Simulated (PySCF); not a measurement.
Al2(mu-NMe2)2(H)4 (C₄H₁₆Al₂N₂), SMILES [N](C)([AlH2])C.[AlH2][N](C)C (of the two monomers; the molecule is their bridged dimer), neutral, multiplicity 1.

Geometry: ωB97X-D3(BJ)/def2-SVP. The isomer is the one that the SMILES or the coordinates give; other isomers of the formula were not compared.

All values below come from TDA-B3LYP/def2-SVP run with PySCF.

Vertical excitations. The molecule is in vacuum. State labels are in the subgroup C2v.

```csv
state,symmetry,energy (eV),λ (nm),f,main pairs
S1,A2,6.26,198,0.000,HOMO→LUMO 99 %
S2,A2,6.68,186,0.000,HOMO−1→LUMO 97 %
S3,B2,6.71,185,0.000,HOMO−2→LUMO 97 %
S4,B1,6.75,184,0.001,HOMO−3→LUMO 95 %
S5,B1,7.05,176,0.039,HOMO→LUMO+1 96 %
S6,B1,7.40,168,0.000,HOMO−1→LUMO+1 94 %
S7,A2,7.44,167,0.000,HOMO−3→LUMO+1 99 %
S8,A1,7.51,165,0.064,HOMO−2→LUMO+1 97 %
S9,B2,7.77,160,0.189,HOMO→LUMO+2 94 %
S10,B1,7.88,157,0.051,HOMO→LUMO+3 98 %
T1,A2,6.09,203,0,HOMO→LUMO 98 %
T2,A2,6.39,194,0,HOMO−1→LUMO 91 %
T3,B2,6.40,194,0,HOMO−2→LUMO 91 %
T4,B1,6.51,190,0,HOMO−3→LUMO 96 %
```
Triplets are in the Tamm–Dancoff approximation.
